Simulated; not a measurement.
The nitrogen ion N+, 6 electrons, occupied as [He] 2s2 3s2 (not the ground configuration). All-electron calculation, Dirac Kohn-Sham, PBEsol, spin-unpolarised, spherical densities, point nucleus. Program: a radial shooting solver on a logarithmic mesh with Libxc functionals.

Unscreened Slater integrals over Kohn-Sham orbitals (cm^-1). Large and small components are both included.

integral          value
F0(3s1/2,3s1/2)   58852
F0(3s1/2,2s1/2)   76313
G0(3s1/2,2s1/2)  5041.3
F0(3s1/2,1s1/2)   85136
G0(3s1/2,1s1/2)  2751.9
F0(2s1/2,2s1/2)  176670
F0(2s1/2,1s1/2)  248050
G0(2s1/2,1s1/2)   20820
F0(1s1/2,1s1/2)  901270

The run behind this took 0.06 s of wall time on one thread (processor not recorded).
